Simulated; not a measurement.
Results of a calculation; reference values are marked as such.
The actinium ion Ac+, 88 electrons, occupied as [Xe] 4f14 5d10 6s1 6p6 7s2 7p1 (not the ground configuration).

Code: a radial shooting solver on a logarithmic mesh with Libxc functionals. Model: Dirac Kohn-Sham, PBE, spin-unpolarised, spherical densities, point nucleus; open shells are shared between the two j in proportion to 2j + 1.

Energy parts (eV):
total: -701625.97
kinetic: 846300.71
electron-nucleus: -1798046.10
Hartree: 262364.35
exchange-correlation: -12244.93

Orbitals (lengths in bohr, moments of r in powers of bohr; r(90%) holds 90 % of the orbital's charge):
orbital      occ.  eigenvalue (eV)      <r>  r(90%)
1s1/2           2        -106905.9  0.01432  0.0264
2s1/2           2        -19725.61  0.05941  0.0938
2p1/2           2        -18996.02  0.04832  0.0815
2p3/2           4        -15744.58  0.05815  0.0945
3s1/2           2        -4928.627   0.1545   0.228
3p1/2           2        -4598.418   0.1455   0.220
3p3/2           4        -3855.936   0.1632   0.244
3d3/2           4        -3328.610   0.1410   0.219
3d5/2           6        -3175.526   0.1463   0.226
4s1/2           2        -1235.294   0.3374   0.484
4p1/2           2        -1088.278   0.3365   0.488
4p3/2           4        -898.0788   0.3724   0.538
4d3/2           4        -662.6218   0.3710   0.550
4d5/2           6        -627.3814   0.3819   0.566
4f5/2           6        -318.8718   0.3761   0.586
4f7/2           8        -309.9954   0.3816   0.595
5s1/2           2        -275.9745   0.7145    1.01
5p1/2           2        -220.7050   0.7476    1.07
5p3/2           4        -177.9957   0.8272    1.18
5d3/2           4         -97.5189   0.9417    1.37
5d5/2           6         -91.3055   0.9706    1.42
6s1/2           1         -53.0270    1.574    2.23
6p1/2           2         -37.1746    1.754    2.51
6p3/2           4         -29.8074    1.961    2.81
6d3/2           0         -11.4641    2.764    4.11
7s1/2           2         -11.1656    3.690    5.23
6d5/2           0         -10.8178    2.865    4.26
7p1/2    0.333333          -7.6252    4.361    6.22
7p3/2    0.666667          -6.5329    4.814    6.86

The highest occupied level is 7p3/2 at -6.533 eV. The configuration is held as typed, so some empty levels lie below it. Summed over all electrons, <r^2> = 103.1 bohr^2, which gives a Langevin (diamagnetic) susceptibility term of -81.6 x 10^-6 cm^3/mol.

Timing: the calculation behind this took 0.3 s (wall time) on one thread of Arm Neoverse N1. The host was shared with other jobs, which can slow a run.
